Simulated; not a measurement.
Reactions of CH₃F₂Ga (`F[CH2][GaH][F]`).

Isolated molecules relaxed with PBE0-D4/def2-TZVP; ΔE leaves out vibrations. CCSD(T)/CBS adds triple-zeta CCSD(T) − MP2 to the extrapolated MP2 energy (def2 sets, frozen cores). This one scheme is used for every species, atoms too. DFT in def2-TZVPP. Open shells (•) are unrestricted, without spin–orbit coupling. Spin–orbit coupling would lower the free atoms: a little for C, F; clearly for Ga. Elements past krypton have def2 core potentials. Bonds to Ga, I, Sn are less sure, by a few kJ/mol each and by 10 to 20 or more in all where they break to atoms, as the def2 sets lack core-valence functions. Scalar relativity is left out up to krypton. One conformer a species, not always the lowest. Close contacts that the SMILES don't draw, and that count in the energies: S···Ga 2.77 Å in `[F][GaH][CH2]S`.

| reaction | PBE-D4 (eV) | r2SCAN-D4 (eV) | CCSD(T)/CBS(def2) (eV) |
| --- | --- | --- | --- |
| `F[CH2][GaH][F]` + H₂S → `F[CH2][GaH][SH]` + H–F | -0.10 | -0.05 | -0.12 |
| `F[CH2][GaH][F]` + H₂O → `[OH][GaH][F]` + `CF` | -0.81 | -0.92 | -0.88 |
| `F[CH2][GaH][F]` + H₂S → `[F][GaH][CH2]S` + H–F | -0.60 | -0.59 | -0.70 |
| `F[CH2][GaH][F]` + `[SnH4]` → `F[CH2][GaH][SnH3]` + H–F | 0.40 | 0.53 | 0.35 |
| `F[CH2][GaH][F]` → C• + 2 F• + Ga• + 3 H• | 24.41 | 24.04 | 24.02 |
| `F[CH2][GaH][F]` + HI → `FCI` + `[F][GaH2]` | 0.21 | 0.21 | 0.25 |
| `F[CH2][GaH][F]` → `[CH]F` + `[F][GaH2]` | 4.06 | 4.08 | 3.90 |
| `F[CH2][GaH][F]` + `O[SiH3]` → `[F][GaH][O][SiH3]` + `CF` | -0.96 | -1.09 | -1.11 |
| `F[CH2][GaH][F]` → `[CH2]` (triplet) + `[F][GaH][F]` | 2.96 | 2.55 | 2.78 |
| `F[CH2][GaH][F]` + `COCS` → `[CH3][GaH][F]` + `FCOCS` | -0.59 | -0.66 | -0.67 |

Largest T1 diagnostic: 0.018, for `[CH]F`.

Wall times of runs on species here (2 to 10 atoms): PBE-D4/def2-TZVPP single point (21 runs), 0.2 to 4.9 s each on 2 to 4 threads; PBE0-D4/def2-TZVP vibrational analysis (19 runs), 0.8 s to 5.2 min each on 2 to 4 threads, plus one NVIDIA H100 GPU for one of the runs. They ran on various AMD EPYC, Arm Neoverse and Intel Xeon processors (where recorded). Some hosts and some GPUs were shared, and the program was a development build.
